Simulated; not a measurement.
**Energy profile**

The step: C₂H₈AlNO ([CH3][N]([CH3])[AlH][OH]) → AlHO ([O][AlH]) + C₂H₇N (CNC) (still joined by a long Al–N bond); bonds formed: N2–H6; bonds broken: O5–H6; bonds weakened to dative contacts: Al1–N2 (atoms numbered as in the saddle structure below).

Al1  (1.348, 0.041, 1.404)
N2  (-0.075, 0.001, 0.084)
C3  (-0.401, -1.228, -0.621)
C4  (-0.415, 1.192, -0.677)
O5  (0.127, 0.059, 2.511)
H6  (-0.464, 0.025, 1.238)
H7  (2.890, 0.045, 1.093)
H8  (-0.241, -2.087, 0.036)
H9  (0.216, -1.356, -1.517)
H10  (-1.452, -1.232, -0.929)
H11  (-0.266, 2.082, -0.061)
H12  (0.200, 1.286, -1.578)
H13  (-1.467, 1.170, -0.984)
(Å)

Electronic energies by CCSD(T) at an estimated basis limit (MP2 extrapolated from triple and quadruple zeta, plus CCSD(T) − MP2 in triple zeta), on PBE0-D4/def2-TZVP structures; C₂H₈AlNO, closed shell; no counterpoise correction. Program: an electronic-structure code. Basis: def2-TZVPP and def2-QZVPP. Cores are frozen in the correlated methods. Extrapolation: Hartree–Fock as exp(−7.88 √X), correlation as X^−2.97.

(1) Give the profile in eV, counted from the start structure. (Judge from chemistry; the value comes from the calculation.)

The T1 diagnostic stays at or below 0.031. The T1 diagnostic is large here, which may signal multireference character or strong orbital relaxation, so CCSD(T) is less sure.

Answers

(1) Computed:
```
                                                                                                                                             point     eV
                                                                                                                                   start structure  0.000
                                                                                                                                            saddle  2.177
                                                                                                                                     end structure  1.791
separated: AlHO (linked as [O][AlH]; Al1, O5, H7; singlet) + C₂H₇N (linked as [CH3][NH][CH3]; N2, C3, C4, H6, H8, H9, H10, H11, H12, H13; singlet)  3.296
```

For scale, one of the runs: CCSD(T)/def2-TZVPP, 278 basis functions, launched by `dft run in.yaml --threads 8 --pin off --events-out ev --progress --plain --max-ram 19148MiB`. The run took 76 s on 8 CPU threads of a Oxide Virtual Turin-like (shared host), with 7.9 GiB of host memory at its peak.
